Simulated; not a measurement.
Fm56+, 44 electrons, occupied as [Kr] 4d8.

All-electron calculation, Dirac Kohn-Sham, relativistic LDA (MacDonald-Vosko exchange, VWN5 correlation), spin-unpolarised, spherical densities, finite nucleus; open shells fill j = l - 1/2 first; Fermi nuclear charge, rms radius 5.89 fm (estimated from 0.836 A^(1/3) + 0.57 fm). Program: a radial shooting solver on a logarithmic mesh with Libxc functionals.

Energy parts (eV):
| part | energy |
|---|---|
| total | -882406.31 |
| kinetic | 1146421.36 |
| electron-nucleus | -2194684.75 |
| Hartree | 174704.38 |
| exchange-correlation | -8847.30 |

Orbitals (lengths in bohr, moments of r in powers of bohr; <r^-3> diverges for s and p1/2; r(90%) holds 90 % of the orbital's charge):
| orbital | occ. | eigenvalue (eV) | r(90%) | <r^-3> |
|---|---|---|---|---|
| 1s1/2 | 2 | -143950.1 | 0.0226 | - |
| 2s1/2 | 2 | -30206.38 | 0.0793 | - |
| 2p1/2 | 2 | -29356.20 | 0.0680 | - |
| 2p3/2 | 4 | -23609.37 | 0.0830 | 47520 |
| 3s1/2 | 2 | -9980.299 | 0.191 | - |
| 3p1/2 | 2 | -9591.940 | 0.183 | - |
| 3p3/2 | 4 | -8209.247 | 0.209 | 12560 |
| 3d3/2 | 4 | -7611.584 | 0.186 | 2254 |
| 3d5/2 | 6 | -7342.564 | 0.193 | 1651 |
| 4s1/2 | 2 | -4506.253 | 0.374 | - |
| 4p1/2 | 2 | -4329.449 | 0.371 | - |
| 4p3/2 | 4 | -3879.601 | 0.411 | 4257 |
| 4d3/2 | 4 | -3610.719 | 0.401 | 765.2 |
| 4d5/2 | 4 | -3523.090 | 0.411 | 549.5 |

The highest occupied level is 4d5/2 at -3523.1 eV. The electron density at the nucleus is 1.192e+07 e/bohr^3.

Cost: the calculation behind this took 0.09 s of wall time on one thread (processor not recorded).
